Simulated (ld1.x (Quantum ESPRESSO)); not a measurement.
gold (Au): ultrasoft pseudisation with PW91, fully relativistic reference atom.

The input file (ld1.x (Quantum ESPRESSO) 7.5):

```
&input
   title='Au', zed=79., rel=2, dft='PW91', iswitch=3,
   config='[Xe] 4f14 5d10 6s0.5 6p0.5', rel_dist='average',
   nld=7, rlderiv=1.95, eminld=-10.0, emaxld=5.0, deld=0.04
 /
 &inputp
   pseudotype=3, tm=.true., lloc=-2, rcloc=1.75,
   nlcc=.true., new_core_ps=.true., rcore=0.65,
   file_pseudopw='Au.UPF', file_wfcaegen='ae.wfc', file_wfcncgen='nc.wfc', file_beta='beta', file_chi='chi', file_wfcusgen='us.wfc'
 /
8
5S  1  0   2.00   0.00  1.20  1.45  0.0
6S  2  0   0.50   0.00  1.20  1.45  0.0
5P  2  1   6.00   0.00  1.40  1.75  0.0
6P  3  1   0.50   0.00  1.40  1.75  0.0
5D  3  2  10.00   0.00  1.60  1.80  0.0
5D  3  2   0.00   4.65  1.60  1.80  0.0
4F  4  3  14.00   0.00  0.55  0.65  0.0
4F  4  3   0.00  -5.35  0.55  0.65  0.0
 &test
   configts(1)='4f14 5s2 5p6 5d10 6s0.5 6p0.5'
 /
```

Command:

```bash
ld1.x < Au.in > Au.out
```

Output (shortened: banner, matrices, multipoles, cross overlaps and the repeated all-electron block are left out):

```
[... start of the log left out ...]
      Wfc-us  5P rcutus= 1.743  Estimated cut-off energy=    28.27 Ry

      Wfc   6P  rcut= 1.392  Using Troullier-Martins method
      Wfc-us  6P rcutus= 1.743  Estimated cut-off energy=    53.66 Ry

      Wfc   6P  rcut= 1.392  Using Troullier-Martins method
      Wfc-us  6P rcutus= 1.743  Estimated cut-off energy=    51.92 Ry

      Wfc   5D  rcut= 1.617  Using Troullier-Martins method
      Wfc-us  5D rcutus= 1.787  Estimated cut-off energy=    36.36 Ry

      Wfc   5D  rcut= 1.617  Using Troullier-Martins method
      Wfc-us  5D rcutus= 1.787  Estimated cut-off energy=    36.17 Ry

      Wfc   5D  rcut= 1.617  Using Troullier-Martins method
      Wfc-us  5D rcutus= 1.787  Estimated cut-off energy=    67.10 Ry

      Wfc   5D  rcut= 1.617  Using Troullier-Martins method
      Wfc-us  5D rcutus= 1.787  Estimated cut-off energy=    66.42 Ry

      Wfc   4F  rcut= 0.552  Using Troullier-Martins method
      Wfc-us  4F rcutus= 0.657  Estimated cut-off energy=   367.09 Ry

      Wfc   4F  rcut= 0.552  Using Troullier-Martins method
      Wfc-us  4F rcutus= 0.657  Estimated cut-off energy=   366.70 Ry

      Wfc   4F  rcut= 0.552  Using Troullier-Martins method
      Wfc-us  4F rcutus= 0.657  Estimated cut-off energy=   372.17 Ry
      l=   3 integral=    0.000007629 r(ikk)     1.855310648

 %%%%%%%%%%%%%%%%%%%%%%%%%%%%%%%%%%%%%%%%%%%%%%%%%%%%%%%%%%%%%%%%%%%%%%%%%%%%%%
     Error in routine compute_chi (1):
     chi too large beyond r_c
 %%%%%%%%%%%%%%%%%%%%%%%%%%%%%%%%%%%%%%%%%%%%%%%%%%%%%%%%%%%%%%%%%%%%%%%%%%%%%%

     stopping ...
```

The run stopped because the function χ = (ε − T − V_loc)φ does not vanish beyond the cutoff radius.

The run took about 0.54 s on one core of a shared server CPU.
